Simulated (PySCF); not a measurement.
Isomers of C8H11BO, mass 134.090 u with the commonest isotopes. Method: PBE0-D3(BJ)/def2-SVP geometry optimisation, gas phase in PySCF. One conformer each, none proved a minimum here; rigid rotors.

Problem. Order these by rotational constant C, smallest first.
A. `[cH:1]1[cH:2][o:3][c:4]([B:5]2[CH2:6][CH2:7][CH2:8][CH2:9]2)[cH:10]1` with O3–C4–B5–C6 4°, C4–B5–C6–C7 -171°, B5–C6–C7–C8 -30°, C6–C7–C8–C9 39°, C7–C8–C9–B5 -32°
B. `[CH3:1][B:2]([CH3:3])[c:4]1[cH:5][cH:6][c:7]([OH:8])[cH:9][cH:10]1` with C6–C7–O8–H 0°
C. `[CH3:1][O:2][C:3]1=[CH:4][CH:5]=[CH:6][CH:7]=[CH:8][B:9]1[CH3:10]` with C1–O2–C3–C4 0°
D. `[CH3:1][CH2:2][CH2:3][C:4]#[C:5][C:6]#[C:7][BH:8][O:9][CH3:10]` with C1–C2–C3–C4 -179°, C7–B8–O9–C10 180°

Solution. D (265.8 MHz), B (607.8 MHz), A (636.6 MHz), C (721.7 MHz).

Problem. Order these by rotational constant B, largest first.
A. `[CH3:1][O:2][C:3]1=[CH:4][CH:5]=[CH:6][CH:7]=[CH:8][B:9]1[CH3:10]` with C1–O2–C3–C4 0°
B. `[CH3:1][CH2:2][CH2:3][C:4]#[C:5][C:6]#[C:7][BH:8][O:9][CH3:10]` with C1–C2–C3–C4 -179°, C7–B8–O9–C10 180°
C. `[CH3:1][B:2]([CH3:3])[c:4]1[cH:5][cH:6][c:7]([OH:8])[cH:9][cH:10]1` with C6–C7–O8–H 0°

Solution. A (1141 MHz), C (738.6 MHz), B (273.8 MHz).

Problem. Order these by radius of gyration √(Σ m r²/M), smallest first.
A. `[cH:1]1[cH:2][o:3][c:4]([B:5]2[CH2:6][CH2:7][CH2:8][CH2:9]2)[cH:10]1` with O3–C4–B5–C6 4°, C4–B5–C6–C7 -171°, B5–C6–C7–C8 -30°, C6–C7–C8–C9 39°, C7–C8–C9–B5 -32°
B. `[CH3:1][B:2]([CH3:3])[c:4]1[cH:5][cH:6][c:7]([OH:8])[cH:9][cH:10]1` with C6–C7–O8–H 0°
C. `[CH3:1][CH2:2][CH2:3][C:4]#[C:5][C:6]#[C:7][BH:8][O:9][CH3:10]` with C1–C2–C3–C4 -179°, C7–B8–O9–C10 180°
D. `[CH3:1][O:2][C:3]1=[CH:4][CH:5]=[CH:6][CH:7]=[CH:8][B:9]1[CH3:10]` with C1–O2–C3–C4 0°

Solution. D (2.290 Å), A (2.446 Å), B (2.495 Å), C (3.772 Å).

```
          SMILES  point group  Ia (u·Å²)  Ib (u·Å²)  Ic (u·Å²)      κ  μa (D)  μb (D)  μc (D)
 COC1=CC=CC=CB1C      near Cs     263.84     442.81     700.28  -0.30    0.65    2.38    0.05
CB(C)c1ccc(O)cc1            –     153.54     684.23     831.53  -0.90    1.05    1.34    0.02
    CCCC#CC#CBOC      near Cs      68.35    1846.03    1901.53  -1.00    0.57    0.28    0.01
c1coc(B2CCCC2)c1           C1     132.84     678.23     793.82  -0.93    1.26    0.47    0.00
```

Time and hardware: 4 timed runs behind this (PBE0-D3(BJ)/def2-SVP geometry optimisation; inputs of 21 atoms) took 1.9 to 11 min of wall time each, on one thread of Arm Neoverse V1 or Arm Neoverse V2 (where recorded). Some hosts were shared with other jobs.
